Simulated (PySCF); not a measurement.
The same groups moved round the core (styrene silyl+vinyl). Gas-phase values, no solvent. One relaxed conformer stands for each flexible species; it need not be the lowest. Strings in code marks are SMILES.

Method: PBE-D3(BJ)/def2-TZVP // B3LYP-D3(BJ)/def2-SVP (PySCF 2.14.0). Delta-SCF ions had no search for a lower state. Excitations are Tamm–Dancoff values on a coarser integration grid. The basis has no diffuse functions, so Rydberg states are missing or too high.

```
species                                                                      LUMO (eV)  vertical ionisation energy (Delta-SCF) (eV)  HOMO–LUMO gap (eV)  brightest of the four lowest singlets (TDA) (eV)
---------------------------------------------------------------------------  ---------  -------------------------------------------  ------------------  ------------------------------------------------
`c1(C(C=C)=C)ccc(cc1)[SiH3]` (C–C–C–C torsion -170°, C–C–C–C torsion -127°)      -2.12                                            –                3.64                                              4.42
`C=CC(c1ccccc1[SiH3])=C` (C–C–C–C torsion -176°, C–C–C–C torsion -110°)          -2.03                                            –                3.81                                                 –
`c1(ccccc1)/C=C(\[SiH3])C=C` (C–C–C–Si torsion -10°, C–C–C–C torsion -148°)      -2.45                                         7.72                3.06                                              4.24
`C(/c1ccccc1)=C(\[SiH3])C=C` (C–C–C–Si torsion -18°, C–C–C–C torsion 148°)       -2.46                                         7.79                3.12                                              4.18
`C=C/C=C/c1ccc([SiH3])cc1` (C–C–C–C torsion 180°, C–C–C–C torsion -2°)           -2.58                                         7.58                2.83                                              4.15
`c1c(/C=C\C=C)cc([SiH3])cc1` (C–C–C–C torsion -175°, C–C–C–C torsion -146°)      -2.35                                         7.76                3.15                                              4.27
```
